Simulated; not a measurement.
Consider the formal exchange of groups at a Zr–O bond: `[OH][Zr]([OH])([F])[F]` + CH₄ → `[CH3][Zr]([OH])([F])[F]` + H₂O.

Program: an electronic-structure code. Geometries: PBE0-D4/def2-TZVP. ΔE: electronic, gas phase. CCSD(T)/CBS adds triple-zeta CCSD(T) − MP2 to the extrapolated MP2 energy (def2 sets, frozen cores). This one scheme is used for every species. def2 core potentials past Kr. For Zr outer-core shells are correlated without core-valence functions, which leaves a few kJ/mol of doubt a bond. One conformer a species, not always the lowest.

`[OH][Zr]([OH])([F])[F]`:

Z-matrix (Å, degrees):
```
Zr
O 1 1.910
F 1 1.913 2 109.1
O 1 1.910 2 111.6 3 120.6
F 1 1.913 2 109.1 3 -118.8
H 2 0.952 1 171.6 3 -120.5
H 4 0.952 1 171.5 2 -0.1
```

CH₄:

```xyz
5

C     0.000    0.000    0.000
H     0.255    0.848   -0.635
H    -1.063    0.031    0.238
H     0.580    0.049    0.921
H     0.228   -0.928   -0.524
```

`[CH3][Zr]([OH])([F])[F]`:

Z-matrix (Å, degrees):
```
C
Zr 1 2.214
H 1 1.096 2 110.7
H 1 1.096 2 111.3 3 -119.9
H 1 1.096 2 111.3 3 119.9
O 2 1.905 1 105.7 3 179.9
F 2 1.908 1 106.6 3 -59.9
F 2 1.908 1 106.6 3 59.8
H 6 0.953 2 169.7 1 -179.9
```

H₂O:

Cartesian coordinates in Å:
```
O 0.371 -0.057 -0.104
H -0.314 -0.720 0.001
H -0.056 0.777 0.103
```

| species | CCSD(T)/CBS(def2) energy (Eh) |
| --- | --- |
| `[OH][Zr]([OH])([F])[F]` | -398.42548 |
| CH₄ | -40.46206 |
| `[CH3][Zr]([OH])([F])[F]` | -362.44165 |
| H₂O | -76.37941 |

(1) Work out ΔE.

Largest T1 diagnostic among the species: 0.017.

## Answers

(1) ΔE = (-362.44165) + (-76.37941) − (-398.42548) − (-40.46206) = 0.06648 Eh = +174.5 kJ/mol.

In def2-TZVPP, CCSD(T) changes the Hartree–Fock value by −15.0 kJ/mol (the triples alone add −0.9 kJ/mol) and MP2 changes it by −11.2 kJ/mol. Leaving LDA and LC-ωPBE aside and taking each functional with its dispersion term where it has one, the values, not all of them listed here, spread over 16.0 kJ/mol, from revPBE-D4 to CAM-B3LYP-D4.

Wall times of runs on species here (3 to 9 atoms): revPBE-D4/def2-TZVPP single point (4 runs), 0.2 to 3 s each on 2 to 4 threads; CAM-B3LYP-D4/def2-TZVPP single point (4 runs), 0.25 to 6.5 s each on 2 to 4 threads; CCSD(T)/def2-TZVPP single point (4 runs), 0.3 s to 2.5 min each on 2 to 4 threads, plus one NVIDIA H100 GPU for one of the runs; PBE0-D4/def2-TZVP vibrational analysis (4 runs), 0.8 to 71 s each on 2 to 4 threads, plus one NVIDIA H100 GPU for one of the runs. They ran on AMD EPYC 7R13 or Arm Neoverse V1 (where recorded). Some hosts and some GPUs were shared, so the times are rough. The program was a development build.
